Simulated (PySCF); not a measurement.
SMILES [H][Pd]([CH3])(<-[P](F)(F)F)<-[P](F)(F)F, CH$_{4}$F$_{6}$P$_{2}$Pd: shieldings with and without spin–orbit coupling

Bonds: Pd1-P3 2.196 Å, Pd1-C7 2.124 Å, Pd1-P11 2.199 Å, P3-F4 1.576 Å, P3-F5 1.576 Å, P3-F6 1.581 Å, P11-F12 1.577 Å, P11-F13 1.578 Å, P11-F14 1.578 Å. Pd1 carries H2; C7 carries H8, H9, H10.

[PySCF 2.14.0: GIAO shieldings; PBE0/pcSseg-1 (x2c-TZVPall-2c with s functions decontracted on Pd), isolated molecule, finite nuclei, structure from PBE0-D3(BJ)/def2-SVP]

Equivalent atoms are averaged.

Isotropic shieldings, scalar-relativistic X2C:
```json
{"atoms": "Pd1", "σ (ppm)": "1298"}
{"atoms": "F4/F5/F6/F12/F13/F14", "σ (ppm)": "195.0"}
{"atoms": "C7", "σ (ppm)": "190.5"}
{"atoms": "H2", "σ (ppm)": "32.70"}
{"atoms": "H8/H9/H10", "σ (ppm)": "31.21"}
```

Task: What does spin–orbit coupling add to each value?

Result: 
```
               atoms  place against the nearest atom past Zn  spin change  σ, full (ppm)
                 Pd1                                  itself         +660           1959
F4/F5/F6/F12/F13/F14                            2 bonds away         +2.9          198.0
                  C7                                  bonded         +5.0          195.5
                  H2                                  bonded        +1.66          34.36
           H8/H9/H10                            2 bonds away        -0.05          31.16
```

Spin change: spin–orbit X2C less spin-free X2C; at a heavy nucleus it also holds the spin-dependent field terms, which shield all compounds of the element alike (a few ppm at F already). Among H and C the largest spin change is at C7 (bonded): shielded by 5.0 ppm, so its chemical shift falls against a spin-free estimate.

Task: How much does spin–orbit coupling lower the total energy, and what happens to the HOMO–LUMO gap?

Result: With screened-nuclear spin–orbit coupling the energy falls by 13.0 eV, nearly all of it in the cores of the heavy atoms; the gap stays at 5.28 eV.

Cost: of two timed runs behind this (inputs of 14 atoms), the shorter took 74 s of wall time and the longer 5.2 min, on one thread of AMD EPYC 9R45. The hosts were shared, so the times are rough.
